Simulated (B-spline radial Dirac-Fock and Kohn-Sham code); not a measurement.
**Core and valence levels of Am⁵¹⁺**

System: the Am⁵¹⁺ ion, [Kr] 4d8; nuclear rms radius 5.9048 fm (A = 243).

Input of the calculation (task.json; shells as n, l, electrons):

```json
{"items": [{
  "Z": 95,
  "q": 51,
  "cfg": [[1, 0, 2], [2, 0, 2], [2, 1, 6], [3, 0, 2], [3, 1, 6], [3, 2, 10], [4, 0, 2], [4, 1, 6], [4, 2, 8]],
  "A": 243,
  "rrms": 5.9048,
  "do": ["binding"]
}]}
```

Command: `python xray_run.py task.json out`

Calculated with a radial B-spline solver, using Dirac-Fock energy differences between relaxed states, corrected for Breit and QED terms. Electron correlation is not included. Energies are counted from the vacuum level. Not every subshell is listed.

All terms are in eV, carry their sign (relaxation lowers the binding energy) and add up to the binding energy; ⟨r⟩ is the mean radius of the orbital in the initial state.

```tsv
subshell	−ε (Koopmans)	relaxation	Gaunt	retardation	self-energy	vacuum polarisation	binding energy	⟨r⟩ (bohr)
1s	128466.1	-74.28	-597.12	58.26	-389.44	101.91	127565.4	0.013
2s	26556.0	-31.97	-75.60	6.12	-65.13	16.52	?	0.054
2p1/2	25700.4	-37.84	-125.69	11.81	-6.78	2.19	25544.1	0.043
2p3/2	21200.5	-31.36	-79.08	19.02	-6.07	-0.47	21102.6	0.054
3s	8707.6	-9.46	-16.42	1.40	-15.61	3.96	8671.5	0.139
3p1/2	8324.0	-10.67	-26.48	2.08	-2.06	0.59	8287.4	0.130
3p3/2	7246.2	-8.55	-16.57	4.10	-1.71	-0.15	7223.3	0.148
4s	3885.6	-1.64	-5.23	0.54	-4.92	1.25	3875.6	0.285
4p1/2	3707.7	-1.80	-8.16	0.71	-0.63	0.19	3698.0	0.280
4p3/2	3365.3	-1.41	-5.07	1.37	-0.55	-0.05	3359.6	0.308
4d	3055.0	-1.54	-2.92	0.48	0.17	-0.05	3051.1	0.304
```

Q: Which binding energy belongs in the row of 2s?

A: 26405.9 eV, the sum of the terms in that row (to rounding).

For the deepest level, K (1s), the Breit terms make up -0.422 % of the binding energy, QED -0.225 % and orbital relaxation -0.058 %.

Spin-orbit splittings: 2p 4441.5 eV, 3p 1064.1 eV, 4p 338.4 eV.

Going to the tabulated ground configuration of the next ion removes an electron from N4,5 (4d), computed at 3051.1 eV. NIST lists 3021 ± 4 eV as the ionisation energy of this species (theoretical), -30.13 eV from the computed value. Where a p, d or f shell is open in either ion the computed value averages over both j values and all terms, while the table refers to the lowest levels; that difference holds spin-orbit splitting (largest in heavy or highly charged ions), term energies where several electrons share open shells, and correlation, and it can reach 10 % or more.
